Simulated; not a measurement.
Neutral technetium, configuration [Kr] 4d5 5s1.75 6s0.25 (fractional occupations, a model configuration).

Calculated with a radial shooting solver on a logarithmic mesh with Libxc functionals: scalar-relativistic Kohn-Sham, exchange-only LDA, spin-polarised, spherical densities, finite nucleus; open shells are filled with parallel spins first (spin-orbit coupling, left out, can overturn this in heavy ions); Fermi nuclear charge, rms radius 4.4112 fm.

Energy parts (eV):
| part | energy |
|---|---|
| total | -116392.668 |
| kinetic | 120226.299 |
| electron-nucleus | -280765.983 |
| Hartree | 47411.126 |
| exchange | -3264.109 |

Orbitals (lengths in bohr, moments of r in powers of bohr; r(max) is where P^2 peaks):
| orbital | occ. | eigenvalue (eV) | r(max) | <r> | <r^4> |
|---|---|---|---|---|---|
| 1s up | 1 | -20837.72 | 0.02231 | 0.03432 | 6.543e-06 |
| 1s down | 1 | -20837.71 | 0.02231 | 0.03432 | 6.543e-06 |
| 2s up | 1 | -2972.943 | 0.1263 | 0.1498 | 0.001202 |
| 2s down | 1 | -2972.323 | 0.1263 | 0.1498 | 0.001202 |
| 2p up | 3 | -2662.552 | 0.1009 | 0.1305 | 0.0008598 |
| 2p down | 3 | -2662.071 | 0.1009 | 0.1304 | 0.0008595 |
| 3s up | 1 | -516.6575 | 0.3728 | 0.4164 | 0.06098 |
| 3s down | 1 | -516.1949 | 0.3729 | 0.4162 | 0.06081 |
| 3p up | 3 | -414.8232 | 0.3659 | 0.4171 | 0.06677 |
| 3p down | 3 | -414.3181 | 0.3660 | 0.4169 | 0.06649 |
| 3d up | 5 | -249.4976 | 0.3109 | 0.3996 | 0.07089 |
| 3d down | 5 | -248.8234 | 0.3110 | 0.3993 | 0.07028 |
| 4s up | 1 | -74.3933 | 0.9499 | 1.060 | 2.466 |
| 4s down | 1 | -70.8850 | 0.9448 | 1.053 | 2.402 |
| 4p up | 3 | -46.5572 | 1.024 | 1.177 | 4.025 |
| 4p down | 3 | -42.7615 | 1.017 | 1.168 | 3.938 |
| 4d up | 5 | -8.1522 | 1.281 | 1.705 | 26.00 |
| 5s up | 1 | -6.0548 | 2.647 | 3.138 | 206.4 |
| 4d down | 0 | -4.2064 | 1.270 | 1.820 | 44.81 |
| 5s down | 0.75 | -3.9338 | 2.901 | 3.586 | 378.7 |
| 6s up | 0.25 | -0.5389 | 10.53 | 12.11 | 42630 |
| 6s down | 0 | -0.0157 | 11.72 | 22.82 | 1999000 |

The highest occupied level is 6s up at -0.539 eV. The configuration is held as typed, so some empty levels lie below it. The density falls to 0.001 e/bohr^3 at r = 4.66 bohr. The electron density at the nucleus is 1.018e+05 e/bohr^3 (large components only).

The calculation behind this needed 0.26 s on one thread of Arm Neoverse N1. The host was shared with other jobs, which can slow a run.
